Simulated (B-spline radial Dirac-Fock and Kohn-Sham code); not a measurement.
Energy-loss ionisation edge N7 of No

System: neutral nobelium, 1s2 2s2 2p6 3s2 3p6 3d10 4s2 4p6 4d10 4f14 5s2 5p6 5d10 5f14 6s2 6p6 7s2. The computed values come from a radial atomic solver: the first Born approximation with generalised oscillator strengths from a Dirac-Hartree-Slater potential (longitudinal and transverse terms; continuum final states only, so no white lines or fine structure). The edge is taken at 632.4 eV (orbital energy of the model).

Input file task.json (cfg lists n, l and occupation; rrms is the nuclear radius in fm):

```json
{"items": [{
  "Z": 102,
  "q": 0,
  "cfg": [[1, 0, 2], [2, 0, 2], [2, 1, 6], [3, 0, 2], [3, 1, 6], [3, 2, 10], [4, 0, 2], [4, 1, 6], [4, 2, 10], [4, 3, 14], [5, 0, 2], [5, 1, 6], [5, 2, 10], [5, 3, 14], [6, 0, 2], [6, 1, 6], [7, 0, 2]],
  "A": 259,
  "rrms": 5.8989,
  "do": "eels",
  "beams": [[60, 20], [80, 10], [80, 50], [80, 100], [100, 5], [100, 10], [120, 5], [200, 5], [200, 20], [300, 5], [300, 10], [300, 20], [300, 50], [300, 100]]
}]}
```

Launch: `python xray2_run.py task.json out`

Partial cross sections σ(β, Δ) in barn, integrated over a window Δ above the edge and up to the collection semi-angle β, for parallel illumination:

```
E₀ (kV)  β (mrad)  Δ = 25 eV  Δ = 50 eV  Δ = 100 eV  Δ = 200 eV  Δ = 300 eV
     60        20       80.4        169         929        6570       11700
     80        10       43.7       90.0         516        3650        6390
     80        50        136        311        1420        9350       16900
     80       100        173        414        1690       10300       18700
    100         5       21.8       44.3         255        1770        3050
    100        10       44.3       91.5         527        3770        6640
    120         5       23.4       47.5         276        1940        3350
    200         5       26.9       55.0         325        2350        4140
    200        20       65.6        143         742        5250        9510
    300         5       29.3       60.3         359        2630        4690
    300        10       44.2       93.4         528        3860        6970
    300        20          ?          ?           ?           ?           ?
    300        50       84.4        198         856        5460        9960
    300       100       88.4        207         877        5520       10000
```

**Question.** Give the row for 300 kV and 20 mrad.

**Answer.** 63.1 b for 25 eV, 140 b for 50 eV, 699 b for 100 eV, 4880 b for 200 eV, 8880 b for 300 eV.
